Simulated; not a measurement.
K IV, configuration [Ne] 3s1.5 3p4 4f0.5 (fractional occupations, a model configuration). Method: scalar-relativistic Kohn-Sham, B86b exchange with PBE correlation, spin-polarised, spherical densities, point nucleus; open shells are filled with parallel spins first; computed with a radial shooting solver on a logarithmic mesh with Libxc functionals.

Radial electron density D(r) = 4 pi r^2 rho(r):

r (bohr)  D(r) (e/bohr)  spin D(r)
0.005195          1.328    0.00347
0.006873          2.170    0.00566
0.009021          3.427    0.00894
0.01184           5.277     0.0138
0.01554           7.860     0.0206
0.0204            11.21     0.0295
0.02699           15.23     0.0407
0.03543           19.03     0.0531
0.04651           21.67     0.0673
0.06104           22.05     0.0884
0.08013           19.95      0.131
0.106             16.83      0.226
0.1392            15.84      0.384
0.1827            18.45      0.563
0.2398            22.13      0.610
0.3147            21.77      0.377
0.4164            15.33     0.0274
0.5465            7.927      0.180
0.7174            4.860       1.16
0.9416            5.358       2.28
1.236             4.969       2.27
1.622             2.702       1.24
2.147            0.7853      0.371
2.818            0.1909      0.132
3.698            0.1338      0.130
4.854            0.1148      0.115
6.372           0.05045     0.0505
8.43           0.008661    0.00866
11.07         0.0004653   0.000465

D(r) has 4 maxima, at r = 0.0555, 0.272, 1.04, 3.94 bohr, and minima at 0.132, 0.753, 3.52 bohr, inside which lie 2.16, 10.42, 15.64 electrons.

The run behind this took 0.22 s on one thread (processor not recorded).
